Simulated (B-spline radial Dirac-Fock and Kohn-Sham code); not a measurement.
**X-ray form factors of hassium in several charge states**

Method: configuration-average Dirac-Fock orbitals. Computed with an atomic code on a B-spline grid.

Configurations: Hs⁷¹⁺ [Kr] 4d1; Hs⁷⁴⁺ [Ar] 3d10 4s2 4p4; Hs⁷⁶⁺ [Ar] 3d10 4s2 4p2; Hs⁷⁸⁺ [Ar] 3d10 4s2. The first column is f₀ of Hs⁷¹⁺, the others are differences from it.

```csv
s (Å⁻¹),Hs⁷¹⁺,Δ Hs⁷⁴⁺,Δ Hs⁷⁶⁺,Δ Hs⁷⁸⁺
0,37.000,-3.000,-5.000,-7.000
0.1,36.936,-2.985,-4.975,-6.965
0.2,36.745,-2.939,-4.899,-6.861
0.3,36.430,-2.864,-4.776,-6.691
0.4,35.997,-2.761,-4.608,-6.458
0.5,35.455,-2.634,-4.399,-6.169
0.7,34.078,-2.319,-3.880,-5.451
0.9,32.391,-1.948,-3.268,-4.603
1.1,30.496,-1.554,-2.616,-3.696
1.4,27.487,-0.986,-1.672,-2.379
```
